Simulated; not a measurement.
Results of a calculation; reference values are marked as such.
Question: Coherent X-ray form factor from a spherical all-electron density. Code: a radial shooting solver on a logarithmic mesh with Libxc functionals. Model: Dirac Kohn-Sham, revPBE, spin-unpolarised, spherical densities, finite nucleus; Fermi nuclear charge, rms radius of each element as measured or else 0.836 A^(1/3) + 0.57 fm.

sin(theta)/lambda (1/angstrom)  f0 (electrons)
0.05                                    99.974
0.1                                     97.167
0.15                                    93.174
0.2                                     88.559
0.25                                    83.722
0.3                                     78.924
0.4                                     70.062
0.5                                     62.595
0.6                                     56.478
0.8                                     47.236
1                                       40.571
1.25                                    34.309
1.5                                     29.298
2                                       21.529

The species is in the configuration that NIST lists as its ground one. Which atom or ion scatters so?

Answer: The lawrencium ion Lr2+, [Rn] 5f14 7s1. Extrapolating in s^2 from the first two rows gives f0(0) = 100.9, near the electron count 101; among species with that count, the fall with angle is slower the higher Z, and the table is that of Z = 103; from so few rows the species is fixed only to a neighbour or two.

Time and hardware: the calculation behind this needed 0.21 s of wall time on one thread (processor not recorded).
